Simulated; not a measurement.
Cf+, 97 electrons, occupied as [Rn] 5f8 6d2 7s1 (not the ground configuration). All-electron calculation, scalar-relativistic Kohn-Sham, SCAN, spin-unpolarised, spherical densities, finite nucleus; meta-GGA in the generalised Kohn-Sham scheme; Fermi nuclear charge, rms radius 5.84 fm (estimated from 0.836 A^(1/3) + 0.57 fm). Program: a radial shooting solver on a logarithmic mesh with Libxc functionals.

Unscreened Slater integrals over Kohn-Sham orbitals (cm^-1).

\begin{tabular}{lr}
integral & value \\ \hline
F0(6d,6d) & 77436 \\
F2(6d,6d) & 40362 \\
F4(6d,6d) & 26585 \\
F0(6d,7s) & 66156 \\
G2(6d,7s) & 25416 \\
F0(6d,5f) & 97530 \\
F2(6d,5f) & 29610 \\
F4(6d,5f) & 15201 \\
G1(6d,5f) & 15219 \\
G3(6d,5f) & 11643 \\
G5(6d,5f) & 8837.1 \\
F0(6d,6p) & 92125 \\
F2(6d,6p) & 42325 \\
G1(6d,6p) & 45451 \\
G3(6d,6p) & 28352 \\
F0(7s,7s) & 60011 \\
F0(7s,5f) & 76265 \\
G3(7s,5f) & 4281.9 \\
F0(7s,6p) & 73292 \\
G1(7s,6p) & 7944.1 \\
F0(5f,5f) & 181290 \\
F2(5f,5f) & 90101 \\
F4(5f,5f) & 58889 \\
F6(5f,5f) & 43264 \\
F0(5f,6p) & 140670 \\
F2(5f,6p) & 61166 \\
G2(5f,6p) & 38798 \\
G4(5f,6p) & 28830 \\
F0(6p,6p) & 123340 \\
F2(6p,6p) & 67368 \\
\end{tabular}

Derived for the open shells (J is the average intra-shell exchange parameter used in DFT+U). 5f: F4/F2 = 0.654, F6/F2 = 0.480, J = (286 F2 + 195 F4 + 250 F6)/6435 = 7470 cm^-1. 6d: Racah B = F2/49 - 5 F4/441 = 522.3 cm^-1, C = 35 F4/441 = 2110 cm^-1, C/B = 4.04, F4/F2 = 0.659, J = (F2 + F4)/14 = 4782 cm^-1.

The calculation behind this took 0.17 s of wall time on one thread (processor not recorded).
